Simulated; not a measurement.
Reaction (ligand exchange at the Si–C bond): `[SiH3]SC[SiH2]Cl` + `CC=N` → `C/C=N\[SiH2]Cl` + `CS[SiH3]`

Calculated with an electronic-structure code (gas phase, PBE0-D4/def2-TZVP geometries, no zero-point term in ΔE). CCSD(T)/CBS is the MP2 limit (def2-TZVPP, def2-QZVPP) plus CCSD(T) − MP2 in def2-TZVPP, frozen cores. DFT in def2-TZVPP. B3LYP here is the variant with VWN-RPA as its local correlation; programs differ in this. One conformer a species, not always the lowest.

```json
{"level": "r2SCAN-D4", "ΔE (kcal/mol)": "-13.5"}
{"level": "ωB97X-V", "ΔE (kcal/mol)": "-12.2"}
{"level": "B3LYP", "ΔE (kcal/mol)": "-14.9"}
{"level": "MP2/def2-TZVPP", "ΔE (kcal/mol)": "-12.1"}
{"level": "CCSD(T)/def2-TZVPP", "ΔE (kcal/mol)": "-11.5"}
{"level": "SCS-MP2/def2-QZVPP", "ΔE (kcal/mol)": "-12.7"}
{"level": "HF/CBS(def2)", "ΔE (kcal/mol)": "-15.9"}
{"level": "CCSD/CBS(def2)", "ΔE (kcal/mol)": "-12.0"}
```

(1) What does CCSD(T)/CBS give? (An estimate is asked.)

Largest T1 diagnostic among the species: 0.012.

## Answers

(1) The program gave: -11.7 kcal/mol. The listed levels differ from it by -1.8, -0.5, -3.2, -0.4, 0.2, -1.0, -4.2, -0.3 kcal/mol.

In def2-TZVPP, CCSD(T) changes the Hartree–Fock value by +4.2 kcal/mol (the triples alone add +0.4 kcal/mol) and MP2 changes it by +3.5 kcal/mol. The D4 term adds +1.5 kcal/mol with B3LYP and +0.9 kcal/mol with PBE0; it sums over pairs of atoms, weighted by their polarisabilities, and B3LYP, whose exchange is more repulsive, gets the larger term.

CCSD(T)/CBS has its own doubt, a few kJ/mol and more with outer-core shells, so smaller differences from it don't rank the levels.

Wall-clock times of runs on species here (8 to 12 atoms): PBE0-D4/def2-TZVPP single point (4 runs), 1.1 to 6 s each; wB97X-V/def2-TZVPP single point (4 runs), 2.8 to 12 s each; PBE0-D4/def2-TZVP relaxation (4 runs), 6.5 to 73 s each; CCSD(T)/def2-TZVPP single point (4 runs), 12 s to 3.3 min each. They ran on 2 to 4 threads of Arm Neoverse V2 or Intel Xeon Platinum 8375C (where recorded). Some hosts were shared with other jobs. The program was a development build.
